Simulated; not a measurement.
Values are calculated unless marked as measured or tabulated.
All-electron atom: Au I in [Kr] 4d10 4f14 5s2 5p5.5 5d10 6s1 6d0.5 (fractional occupations, a model configuration).

Code: a radial shooting solver on a logarithmic mesh with Libxc functionals. Model: scalar-relativistic Kohn-Sham, exchange-only LDA, spin-polarised, spherical densities, point nucleus; open shells are filled with parallel spins first (spin-orbit coupling, left out, can overturn this in heavy ions).

Energy parts (hartree):
part                   energy
total             -18991.9907
kinetic            21256.9459
electron-nucleus  -47270.3210
Hartree             7364.6180
exchange            -343.2336

Orbitals (lengths in bohr, moments of r in powers of bohr; <r^-3> diverges for s and p1/2):
orbital,occ.,eigenvalue (hartree),<r>,<r^-3>,<r^4>
1s up,1,-2966.671,0.01687,-,4.251e-07
1s down,1,-2966.668,0.01687,-,4.251e-07
2s up,1,-523.6003,0.07115,-,0.00006232
2s down,1,-523.5984,0.07115,-,0.00006232
2p up,3,-452.7986,0.06426,25470,0.00005056
2p down,3,-452.7961,0.06426,25470,0.00005056
3s up,1,-123.6900,0.1840,-,0.002256
3s down,1,-123.6878,0.1840,-,0.002256
3p up,3,-103.1597,0.1852,5824,0.002479
3p down,3,-103.1575,0.1852,5824,0.002479
3d up,5,-81.20559,0.1677,723.7,0.001904
3d down,5,-81.20341,0.1677,723.7,0.001904
4s up,1,-26.94949,0.4073,-,0.05064
4s down,1,-26.94571,0.4073,-,0.05063
4p up,3,-20.21689,0.4339,1404,0.06781
4p down,3,-20.21269,0.4339,1405,0.06776
4d up,5,-12.13685,0.4587,152.5,0.09388
4d down,5,-12.13186,0.4586,152.5,0.09376
5s up,1,-4.15739,0.9242,-,1.338
5s down,1,-4.13839,0.9240,-,1.336
4f up,7,-3.16027,0.4987,29.39,0.1869
4f down,7,-3.15370,0.4983,29.42,0.1860
5p up,3,-2.36029,1.068,240.8,2.541
5p down,2.5,-2.34041,1.068,241.1,2.530
5d up,5,-0.39339,1.574,13.72,17.49
5d down,5,-0.36837,1.559,13.92,16.65
6s up,1,-0.31996,2.708,-,113.6
6s down,0,-0.28144,2.703,-,115.2
6d up,0.5,-0.01167,16.66,0.01368,146300

The highest occupied level is 6d up at -0.317 eV. The configuration is held as typed, so some empty levels lie below it. The density falls to 0.001 e/bohr^3 at r = 4.12 bohr. Spin moment in Bohr magnetons: 2.

Run time: the calculation behind this took 0.41 s of wall time on one thread (processor not recorded).
